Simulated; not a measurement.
A set of 12 reactions (ligand exchange), with CCSD(T)/CBS values in kJ/mol:

```tsv
reaction	ΔE
`CO[CH2][AlH][GaH2]` + `OCC(F)(F)F` → `FC(F)(F)C[O][GaH2]` + `CO[CH2][AlH2]`	-26.5
`[SiH3][C@H]1O[C@@H]1I` + `[OH][Al]([O][SiH3])[O][SiH3]` → `[SiH3][O][Al]([O][SiH3])[O][SiH3]` + `IC1CO1`	-115.9
`C[Se][Hf]([Cl])([Cl])[Cl]` + H₂Se → `[Cl][Hf]([Cl])([Cl])[SeH]` + `C[SeH]`	1.6
`C[Si](F)(Cl)[O][AlH2]` + `N[Si]1(Cl)CO1` → `[AlH2][NH][Si]1(Cl)CO1` + `C[Si](O)(F)Cl`	59.1
`B[SiH](C)Cl` + `[NH2][AlH2]` → `C[SiH](Cl)[NH][AlH2]` + BH₃	-93.5
`B[SiH2][SiH2][SiH2]Cl` + `O[SiH2]O` → `O[SiH2]O[SiH2]Cl` + `B[SiH2][SiH3]`	-98.3
`[NH2][Al]([F])[O][SiH3]` + `OC([SiH3])S` → `[SiH3]OC([SiH3])S` + `[NH2][Al]([OH])[F]`	11.3
`CC[CH2][SnH3]` + `N[SiH3]` → `[SiH3][NH][SnH3]` + `CCC`	-28.5
`CO[SiH](C)O` + `N[SiH](O)F` → `C[Si@H](O)N[Si@@H](O)F` + CH₃OH	32.2
`[SiH3][CH]1[NH][GeH2]1` + `OC(O)[SiH3]` → `OC([SiH3])O[SiH3]` + `[CH2]1[NH][GeH2]1`	-77.1
`[CH3][Al]([OH])[F]` + `O=C/C=C\O` → `[CH3][Al-]1([OH])[O]C=CC=[O+]1` + H–F	-63.4
`B[SiH2]N` + `C=N` → `C=N[SiH2]N` + BH₃	-68.6
```

Computed with an electronic-structure code on PBE0-D4/def2-TZVP structures; ΔE is electronic, products minus reactants. CCSD(T)/CBS is the MP2 limit (def2-TZVPP, def2-QZVPP) plus CCSD(T) − MP2 in def2-TZVPP, frozen cores. This one scheme is used for every species. Functionals use def2-TZVPP. B3LYP here is the variant with VWN-RPA as its local correlation; programs differ in this. Elements past krypton have def2 core potentials. For Ga, Ge, Hf, I, Se, Sn outer-core shells are correlated without core-valence functions, which leaves a few kJ/mol of doubt a bond. Scalar relativity is left out up to krypton. One conformer a species, not always the lowest. Close contacts that the SMILES don't draw, and that count in the energies: Ga···O 2.22 Å in `CO[CH2][AlH][GaH2]`; Cl···B 2.10 Å in `B[SiH2][SiH2][SiH2]Cl`.

(1) Give the mean, mean absolute and largest difference (level minus CCSD(T)/CBS, kJ/mol) for: PBE-D4, r2SCAN-D4, PBE0-D4, B3LYP-D4, B2PLYP, PBE, r2SCAN, PBE0, CCSD(T)/def2-TZVPP, HF/def2-QZVPP, MP2/def2-QZVPP, SCS-MP2/def2-QZVPP, HF/CBS(def2), CCSD/CBS(def2). (Estimate.)

The largest T1 diagnostic in the set is 0.018, for `O=C/C=C\O` (customary mark 0.02).

CCSD(T)/CBS is a level of theory with its own doubt, and the functionals carry their triple-zeta basis error, so these figures describe this set and don't rank the functionals.

## Answers

(1) Computed: 
```csv
level,mean,mean absolute,largest
PBE-D4,9.4,12.1,41.6
r2SCAN-D4,1.7,2.7,9.7
PBE0-D4,5.3,6.9,27.7
B3LYP-D4,-1.5,2.9,-5.8
B2PLYP,-1.7,5.6,-12.6
PBE,10.4,12.3,35.1
r2SCAN,2.1,3.2,8.5
PBE0,6.2,7.7,22.1
CCSD(T)/def2-TZVPP,-0.4,1.0,-2.4
HF/def2-QZVPP,-15.4,22.7,-83.1
MP2/def2-QZVPP,-2.0,3.3,-11.8
SCS-MP2/def2-QZVPP,-4.3,6.2,-16.6
HF/CBS(def2),-15.5,22.9,-83.5
CCSD/CBS(def2),-1.7,3.0,-12.4
```

Wall-clock times of runs on species here (2 to 16 atoms): PBE-D4/def2-TZVPP single point (47 runs), 0.2 to 33 s each on 2 to 8 threads, plus one NVIDIA H100 GPU for 5 of the runs; r2SCAN-D4/def2-TZVPP single point (47 runs), 0.5 to 60 s each on 2 to 8 threads, plus one NVIDIA H100 GPU for 5 of the runs; MP2/def2-QZVPP single point (39 runs), 4.8 to 92 s each on 2 to 8 threads, plus one NVIDIA H100 GPU for 6 of the runs; PBE0-D4/def2-TZVP vibrational analysis (36 runs), 1.2 s to 4.8 min each on 2 to 8 threads, plus one NVIDIA H100 GPU for 3 of the runs. They ran on various AMD EPYC, Arm Neoverse and Intel Xeon processors (where recorded). Some hosts and some GPUs were shared, and the program was a development build.
